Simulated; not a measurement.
Geometry optimisation, DFT PBE, scalar-relativistic, plane waves, PAW.

Input file:

```yaml
crystal:
  lattice:
    - [5.048742, 0.0, 0.0]
    - [0.0, 10.097485, 0.0]
    - [0.0, 0.0, 19.135561]
  atoms:
    - { symbol: H, position: [0.4277868, 0.0, 0.0522587] }
    - { symbol: H, position: [0.0722132, 0.0, 0.0522587] }
    - { symbol: H, position: [0.9277868, 0.0, 0.0522587] }
    - { symbol: H, position: [0.5722132, 0.0, 0.0522587] }
    - { symbol: H, position: [0.4277868, 0.25, 0.0522587] }
    - { symbol: H, position: [0.0722132, 0.25, 0.0522587] }
    - { symbol: H, position: [0.9277868, 0.25, 0.0522587] }
    - { symbol: H, position: [0.5722132, 0.25, 0.0522587] }
    - { symbol: H, position: [0.4277868, 0.5, 0.0522587] }
    - { symbol: H, position: [0.0722132, 0.5, 0.0522587] }
    - { symbol: H, position: [0.9277868, 0.5, 0.0522587] }
    - { symbol: H, position: [0.5722132, 0.5, 0.0522587] }
    - { symbol: H, position: [0.4277868, 0.75, 0.0522587] }
    - { symbol: H, position: [0.0722132, 0.75, 0.0522587] }
    - { symbol: H, position: [0.9277868, 0.75, 0.0522587] }
    - { symbol: H, position: [0.5722132, 0.75, 0.0522587] }
    - { symbol: C, position: [0.25, 0.0, 0.0854273] }
    - { symbol: C, position: [0.75, 0.0, 0.0854273] }
    - { symbol: C, position: [0.25, 0.25, 0.0854273] }
    - { symbol: C, position: [0.75, 0.25, 0.0854273] }
    - { symbol: C, position: [0.25, 0.5, 0.0854273] }
    - { symbol: C, position: [0.75, 0.5, 0.0854273] }
    - { symbol: C, position: [0.25, 0.75, 0.0854273] }
    - { symbol: C, position: [0.75, 0.75, 0.0854273] }
    - { symbol: C, position: [0.25, 0.125, 0.1320682] }
    - { symbol: C, position: [0.75, 0.125, 0.1320682] }
    - { symbol: C, position: [0.25, 0.375, 0.1320682] }
    - { symbol: C, position: [0.75, 0.375, 0.1320682] }
    - { symbol: C, position: [0.25, 0.625, 0.1320682] }
    - { symbol: C, position: [0.75, 0.625, 0.1320682] }
    - { symbol: C, position: [0.25, 0.875, 0.1320682] }
    - { symbol: C, position: [0.75, 0.875, 0.1320682] }
    - { symbol: C, position: [0.0, 0.125, 0.1787092] }
    - { symbol: C, position: [0.5, 0.125, 0.1787092] }
    - { symbol: C, position: [0.0, 0.375, 0.1787092] }
    - { symbol: C, position: [0.5, 0.375, 0.1787092] }
    - { symbol: C, position: [0.0, 0.625, 0.1787092] }
    - { symbol: C, position: [0.5, 0.625, 0.1787092] }
    - { symbol: C, position: [0.0, 0.875, 0.1787092] }
    - { symbol: C, position: [0.5, 0.875, 0.1787092] }
    - { symbol: C, position: [0.0, 0.0, 0.2253501] }
    - { symbol: C, position: [0.5, 0.0, 0.2253501] }
    - { symbol: C, position: [0.0, 0.25, 0.2253501] }
    - { symbol: C, position: [0.5, 0.25, 0.2253501] }
    - { symbol: C, position: [0.0, 0.5, 0.2253501] }
    - { symbol: C, position: [0.5, 0.5, 0.2253501] }
    - { symbol: C, position: [0.0, 0.75, 0.2253501] }
    - { symbol: C, position: [0.5, 0.75, 0.2253501] }
    - { symbol: C, position: [0.25, 0.0484534, 0.2667651] }
    - { symbol: C, position: [0.75, 0.0484534, 0.2667651] }
    - { symbol: C, position: [0.25, 0.2015466, 0.2667651] }
    - { symbol: C, position: [0.75, 0.2015466, 0.2667651] }
    - { symbol: C, position: [0.25, 0.5484534, 0.2667651] }
    - { symbol: C, position: [0.75, 0.5484534, 0.2667651] }
    - { symbol: C, position: [0.25, 0.7015466, 0.2667651] }
    - { symbol: C, position: [0.75, 0.7015466, 0.2667651] }
    - { symbol: H, position: [0.75, 0.0104409, 0.3206366] }
    - { symbol: H, position: [0.25, 0.2395591, 0.3206366] }
    - { symbol: H, position: [0.75, 0.2395591, 0.3206366] }
    - { symbol: H, position: [0.25, 0.5104409, 0.3206366] }
    - { symbol: H, position: [0.75, 0.5104409, 0.3206366] }
    - { symbol: H, position: [0.25, 0.7395591, 0.3206366] }
    - { symbol: H, position: [0.75, 0.7395591, 0.3206366] }
    - { symbol: W, position: [0.5775747, 0.5298678, 0.4627803], spin: 1.0 }
    - { symbol: F, position: [0.5775747, 0.5298678, 0.3671468] }
    - { symbol: F, position: [0.9098201, 0.6023159, 0.4627803] }
    - { symbol: F, position: [0.4326784, 0.6959905, 0.4627803] }
    - { symbol: F, position: [0.2453292, 0.4574197, 0.4627803] }
    - { symbol: F, position: [0.7224709, 0.3637451, 0.4627803] }
    - { symbol: F, position: [0.5775747, 0.5298678, 0.5584138] }
magnetization:
  spin_polarized: true
basis:
  ecutwfc: 420.0
kpoints:
  mp_grid: { grid: [2, 1, 1] }
hamiltonian:
  xc: pbe
  pseudopotentials: { kind: paw, paw: { folder: soft_1 } }
scf:
  occupations: { method: fermi_dirac, width: 0.02 }
  lower_state_search: "off"
relax:
  f_tol: 0.03
  max_steps: 60
  adjacent_minimum: "off"
  constraints:
    - { sites: [0, 1, 2, 3, 4, 5, 6, 7, 8, 9, 10, 11, 12, 13, 14, 15, 16, 17, 18, 19, 20, 21, 22, 23, 24, 25, 26, 27, 28, 29, 30, 31] }
```

Run as:

```bash
$ dft run input.yaml --threads 4 --pin off --max-ram 10240MiB --backend cpu --events-out ev --progress --plain --runs-dir out
```

Question: Where does it end, and by what steps?

Answer: It converged. The force dipped under the threshold on the way, but the program's further checks kept it going. Limits of this set-up: coarse k mesh, thin slab, slab without dipole correction, no dispersion correction for a molecule that may bind weakly, a typed lattice constant that wasn't relaxed here. After 31 steps the energy has fallen by 5.880 eV; F68 moved furthest, 2.73 Å.

```
step  energy less start (eV)  largest force component (eV/Å)  accepted
   0                  0.0000                           4.250       yes
   2                 -4.9161                           0.791       yes
   4                 -5.4300                           0.233       yes
   6                 -5.6380                           0.138       yes
   8                 -5.7605                           0.098       yes
  10                 -5.8273                           0.207       yes
  12                 -5.8354                           0.042       yes
  14                 -5.8443                           0.056       yes
  16                 -5.8516                           0.149       yes
  18                 -5.8616                           0.118       yes
  20                 -5.8658                           0.039       yes
  22                 -5.8686                           0.029       yes
  24                 -5.8717                           0.088       yes
  26                 -5.8760                           0.104       yes
  28                 -5.8792                           0.055       yes
  30                 -5.8798                           0.017       yes
  31                 -5.8801                           0.006       yes
```

```xyz
70
Lattice="5.0487 0.0000 0.0000 0.0000 10.0975 0.0000 0.0000 0.0000 19.1356" Properties=species:S:1:pos:R:3
H 2.160 0.000 1.000
H 0.365 0.000 1.000
H 4.684 0.000 1.000
H 2.889 0.000 1.000
H 2.160 2.524 1.000
H 0.365 2.524 1.000
H 4.684 2.524 1.000
H 2.889 2.524 1.000
H 2.160 5.049 1.000
H 0.365 5.049 1.000
H 4.684 5.049 1.000
H 2.889 5.049 1.000
H 2.160 7.573 1.000
H 0.365 7.573 1.000
H 4.684 7.573 1.000
H 2.889 7.573 1.000
C 1.262 0.000 1.635
C 3.787 0.000 1.635
C 1.262 2.524 1.635
C 3.787 2.524 1.635
C 1.262 5.049 1.635
C 3.787 5.049 1.635
C 1.262 7.573 1.635
C 3.787 7.573 1.635
C 1.262 1.262 2.527
C 3.787 1.262 2.527
C 1.262 3.787 2.527
C 3.787 3.787 2.527
C 1.262 6.311 2.527
C 3.787 6.311 2.527
C 1.262 8.835 2.527
C 3.787 8.835 2.527
C -0.002 1.268 3.354
C 2.526 1.268 3.354
C 0.000 3.788 3.499
C 2.525 3.788 3.499
C 0.000 6.311 3.356
C 2.524 6.311 3.356
C -0.001 8.832 3.497
C 2.525 8.832 3.497
C 0.000 0.075 4.336
C 2.524 0.075 4.336
C -0.002 2.442 4.332
C 2.526 2.442 4.332
C 0.000 5.135 4.330
C 2.524 5.135 4.330
C 0.000 7.487 4.329
C 2.524 7.487 4.329
C 1.262 0.474 5.062
C 3.787 0.450 5.154
C 1.262 2.069 5.146
C 3.786 2.080 5.147
C 1.262 5.496 5.146
C 3.786 5.496 5.144
C 1.262 7.129 5.144
C 3.787 7.126 5.144
H 3.787 0.031 6.166
H 1.265 2.473 6.167
H 3.784 2.503 6.160
H 1.263 5.076 6.160
H 3.786 5.076 6.157
H 1.261 7.557 6.155
H 3.787 7.548 6.157
W 3.573 4.390 9.814
F 2.566 3.828 8.319
F 4.663 5.378 8.642
F 2.477 5.891 9.991
F 2.482 3.394 10.956
F 4.668 2.895 9.576
F 4.582 4.959 11.281
```

Whether the end is a true minimum wasn't checked by a vibrational analysis.

The run took 11 min on 4 threads of Arm Neoverse V2, on a shared host, peak memory 3.2 GiB.
